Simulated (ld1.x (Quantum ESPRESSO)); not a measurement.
**neodymium PAW: all-electron and pseudo phase curves**

ld1.x (Quantum ESPRESSO) 7.5 input, shortened:

```
&input
   title='Nd', zed=60., rel=0, dft='PBE', iswitch=3,
   config='[Xe] 4f4 5d0 6s1.5 6p0.5'
 /
 &inputp
   pseudotype=3, lpaw=.true., tm=.true., lloc=-1, rcloc=1.80,
   nlcc=.true., new_core_ps=.true., rcore=1.00,
   which_augfun='BESSEL', rmatch_augfun=0.95
 /
8
5S  1  0   2.00   0.00  2.10  2.75  0.0
6S  2  0   1.50   0.00  2.10  2.75  0.0
5P  2  1   6.00   0.00  2.35  3.15  0.0
6P  3  1   0.50   0.00  2.35  3.15  0.0
5D  3  2   0.00   0.00  2.35  3.20  0.0
5D  3  2   0.00   0.45  2.35  3.20  0.0
4F  4  3   4.00   0.00  1.00  1.35  0.0
4F  4  3   0.00   1.85  1.00  1.35  0.0
 &test
   configts(1)='4f4 5s2 5p6 5d0 6s1.5 6p0.5'
 /
```

The phase is arctan(r·u′/u) with u = r·R(r), unwrapped; energies in Ry, scanned from -5 to 5 Ry. A pole is an energy at which the radial function vanishes at the test radius. The pseudo phase is shifted by a multiple of π to meet the all-electron one at the reference energy, and phase errors are pseudo minus all-electron; the curves can meet again beyond the range given. Levels narrower than the energy grid can be missing from the lists of poles.

```
channel  radius (bohr)  reference energy (Ry)  poles, all-electron      poles, pseudo  unbroken range about the reference energy with phases within 0.05 rad  phase error 1 Ry above the reference energy (rad)
      s           3.49                  -0.26          -2.68, 1.61  -2.68, 1.05, 1.99                                                              below 0.9                                             -0.026
      p           3.49                  -0.12          -1.55, 2.40        -1.57, 1.53                                                            -1.6 to 0.2                                             -0.213
      d           3.49                  -0.21           0.22, 4.02   0.22, 1.67, 4.42                                                              below 1.4                                             -0.000
      f           3.49                  -0.38          -0.36, 2.34        -0.36, 2.34                                                        the whole range                                             +0.000
```

The ghost test of this file was not conclusive. Its overlap operator is not positive definite in a basis up to 400 Ry (lowest eigenvalue p -0.41), so the file is unfit for use: the generalised eigenproblem breaks down once the basis is large enough, and its test numbers describe a broken file.

Phases in the f channel:

| E (Ry) | all-electron | pseudo |
| --- | --- | --- |
| -5.00 | 1.448 | 1.448 |
| -4.74 | 1.445 | 1.445 |
| -4.48 | 1.441 | 1.441 |
| -4.22 | 1.438 | 1.438 |
| -3.96 | 1.434 | 1.434 |
| -3.70 | 1.430 | 1.430 |
| -3.44 | 1.425 | 1.425 |
| -3.18 | 1.420 | 1.420 |
| -2.92 | 1.414 | 1.414 |
| -2.66 | 1.408 | 1.408 |
| -2.40 | 1.400 | 1.400 |
| -2.14 | 1.392 | 1.392 |
| -1.88 | 1.382 | 1.382 |
| -1.62 | 1.370 | 1.370 |
| -1.36 | 1.356 | 1.356 |
| -1.10 | 1.338 | 1.338 |
| -0.84 | 1.312 | 1.312 |
| -0.58 | 1.260 | 1.260 |
| -0.32 | -1.750 | -1.750 |
| -0.06 | -1.886 | -1.886 |
| 0.20 | -1.969 | -1.969 |
| 0.46 | -2.099 | -2.099 |
| 0.72 | -2.376 | -2.376 |
| 0.98 | -3.094 | -3.094 |
| 1.24 | -3.997 | -3.997 |
| 1.50 | -4.379 | -4.379 |
| 1.76 | -4.544 | -4.544 |
| 2.02 | -4.636 | -4.636 |
| 2.28 | -4.700 | -4.700 |
| 2.54 | -4.750 | -4.750 |
| 2.80 | -4.798 | -4.798 |
| 3.06 | -4.851 | -4.851 |
| 3.32 | -4.919 | -4.919 |
| 3.58 | -5.028 | -5.027 |
| 3.84 | -5.262 | -5.260 |
| 4.10 | -5.997 | -5.986 |
| 4.36 | -7.102 | -7.094 |
| 4.62 | -7.482 | -7.479 |
| 4.88 | -7.626 | -7.624 |

Cost: the calculation behind this took 1.4 s of wall time on one thread (processor not recorded).
